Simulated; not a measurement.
Reactions of `C#CN=CC`.

Gas-phase electronic energies from the program, PBE0-D4/def2-TZVP geometries. CCSD(T)/CBS is the MP2 limit (def2-TZVPP, def2-QZVPP) plus CCSD(T) − MP2 in def2-TZVPP, frozen cores. This one scheme is used for every species. Double bonds are as drawn, so ΔE can hold a change between cis and trans. DFT in def2-TZVPP. B3LYP here is the variant with VWN-RPA as its local correlation; programs differ in this. For Ga outer-core shells are correlated without core-valence functions, which leaves a few kJ/mol of doubt a bond. Scalar relativity is left out up to krypton. Each species was taken in one conformer, which may not be the lowest.

```csv
reaction,r2SCAN-D4 (kJ/mol),B3LYP-D4 (kJ/mol)
`C#C/N=C\C` → `C/C=C/C#N`,-158,-159
`C#C/N=C\C` → `C/C=C\C#N`,-160,-161
`C#C/N=C\C` → `C=C=CN=C`,2,-1
`C#C/N=C\C` → `c1cc[nH]c1`,-226,-208
`C#C/N=C\C` + H₂O → `C#C/N=C/O` + CH₄,-30,-26
`C#C/N=C\C` + `[Cl][GaH][Cl]` → `C#[C][Ga]([Cl])[Cl]` + `CC=N`,-49,-52
`C#C/N=C\C` → `CC=C=C=N`,-25,-18
`C#C/N=C\C` → `C=CCC#N`,-134,-138
`C#C/N=C\C` → `C=NC#CC`,7,5
`C#C/N=C\C` → `N#CC1CC1`,-126,-115
```

Give the CCSD(T)/CBS values in the same order. (An estimate is asked.)

The calculation gave: -169, -171, 6, -218, -11, -76, -3, -155, 8, -133 kJ/mol.

Largest T1 diagnostic: 0.015, for `C#C/N=C/O`.

Wall times of runs on species here (3 to 10 atoms): PBE0-D4/def2-TZVPP single point (15 runs), 0.2 to 7.5 s each; PBE0-D4/def2-TZVP vibrational analysis (14 runs), 0.8 s to 6.1 min each. They ran on 2 to 4 threads of various AMD EPYC, Arm Neoverse and Intel Xeon processors (where recorded). Some hosts were shared, so the times are rough. The program was a development build.
